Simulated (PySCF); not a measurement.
Calculation: PBE0-D3(BJ)/def2-TZVP // PBE0-D3(BJ)/def2-SVP (PySCF). All species are isolated molecules in the gas phase. One relaxed conformer stands for a flexible species; it need not be the lowest. Excitations are Tamm–Dancoff values on a coarser integration grid. The basis has no diffuse functions, so Rydberg states are missing or too high.

Reference species (SMILES): `Bc1c(C#C)ccc2ccsc12` (neutral, multiplicity 1).

```
Property                                       Result
-------------------------------------------  --------
brightest of the four lowest singlets (TDA)   4.84 eV
LUMO                                         -2.41 eV
HOMO–LUMO gap                                 4.12 eV
S1 oscillator strength                          0.072
```

Changed species: `Bc1cc2ccsc2cc1C#C`.

Task: What does the change do to the brightest of the four lowest singlets (TDA), LUMO, HOMO–LUMO gap and S1 oscillator strength?

Result: the brightest of the four lowest singlets (TDA) increases by 0.02 eV, to 4.86 eV; the LUMO rises by 0.28 eV, to -2.13 eV; the HOMO–LUMO gap rises by 0.27 eV, to 4.39 eV; the S1 oscillator strength is nearly the same.
